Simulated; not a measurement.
The gradient vanishes at this geometry of GeI2.

```xyz
3

Ge     0.0156     0.0111     0.8233
I      1.1302    -1.9526    -0.4069
I     -1.1457     1.9414    -0.4165
```
Charge 0, spin multiplicity 3.

Question: Minimum or saddle, according to B3LYP (VWN5)/def2-TZVP with def2 ECPs, unrestricted as run?

Answer: Minimum. Harmonic wavenumbers (cm⁻¹): 53, 174, 236. At this level the state lies 46.7 kcal/mol above the end found at multiplicity 1. At this point <S²> = 2.01. Spin–orbit coupling is left out, which matters for heavy atoms.
